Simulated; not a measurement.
Reactions of `C[Si](O)(F)F`.

Computed with an electronic-structure code on PBE0-D4/def2-TZVP structures; ΔE is electronic, products minus reactants. CCSD(T)/CBS adds triple-zeta CCSD(T) − MP2 to the extrapolated MP2 energy (def2 sets, frozen cores). This one scheme is used for every species, atoms too. Open shells (•) are unrestricted, without spin–orbit coupling. Spin–orbit coupling would lower the free atoms: a little for C, F, O, Si. One conformer a species, not always the lowest.

```
                                                            reaction  HF/CBS(def2) (kcal/mol)  MP2/CBS(def2) (kcal/mol)  CCSD/CBS(def2) (kcal/mol)  CCSD(T)/CBS(def2) (kcal/mol)
                        `C[Si](O)(F)F` → C• + 2 F• + 4 H• + O• + Si•                    674.0                     928.8                      891.7                         903.5
       `C[Si](O)(F)F` + `N[SiH](O)F` → `O[SiH](F)N[Si](O)(F)F` + CH₄                    -18.5                     -17.3                      -17.2                         -17.3
                      `C[Si](O)(F)F` + CH₃OH → `CO[Si](O)(F)F` + CH₄                    -29.6                     -25.7                      -25.8                         -25.5
                         `C[Si](O)(F)F` + NH₃ → `N[Si](O)(F)F` + CH₄                    -17.8                     -15.2                      -15.3                         -14.9
                        `C[Si](O)(F)F` + HCl → `C[Si](F)(F)Cl` + H₂O                      6.3                       2.4                        3.9                           3.4
                            `C[Si](O)(F)F` + H₂ → `C[SiH](O)F` + H–F                     36.1                      35.6                       34.8                          35.0
        `C[Si](O)(F)F` + `[OH][AlH2]` → `C[Si](F)(F)[O][AlH2]` + H₂O                     -7.6                      -6.3                       -6.8                          -6.6
                         `C[Si](O)(F)F` + H–F → `O[Si](F)(F)F` + CH₄                    -39.8                     -32.9                      -33.7                         -33.1
                         `C[Si](O)(F)F` + H₂O → `O[Si](O)(F)F` + CH₄                    -29.4                     -24.5                      -24.8                         -24.3
`C[Si](O)(F)F` + `CC(C)C(C)(C)C` → `CC(C)(C)C(C)(C)C` + `O[SiH](F)F`                     17.7                      12.6                       14.4                          13.5
```

Largest T1 diagnostic: 0.012, for `[OH][AlH2]`.

Wall-clock times of runs on species here (2 to 26 atoms): PBE0-D4/def2-TZVP relaxation (21 runs), 0.15 to 38 s each on 2 to 6 threads, plus one NVIDIA H100 GPU for 3 of the runs; PBE0-D4/def2-TZVP vibrational analysis (17 runs), 0.15 s to 2.1 min each on 2 to 4 threads. They ran on various AMD EPYC, Arm Neoverse and Intel Xeon processors (where recorded). Some hosts and some GPUs were shared with other jobs. The program was a development build.
